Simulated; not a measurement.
Problem. Spin polarisation of the 6p5 shell in the radon ion Rn+. Start: [Hg] 6p(up 2.5, down 2.5); electrons of 6p are moved from spin down to spin up, other shells keep equal spins. Calculated with a radial shooting solver on a logarithmic mesh with Libxc functionals: non-relativistic Kohn-Sham, r2SCAN, spin-polarised, spherical densities, point nucleus; meta-GGA in the generalised Kohn-Sham scheme. Estimate the energy gained and the exchange splitting at a moment of 1 Bohr magnetons.

Solution. At moment 1 the spin-polarisation energy is -0.206 eV and the 6p exchange splitting 0.824 eV, that is 0.824 eV per Bohr magneton; E = -I m^2/4 would give I = 0.823 eV.

Timing: of two timed runs behind this, the shorter took 0.21 s of wall time and the longer 0.22 s, on one thread (processor not recorded).
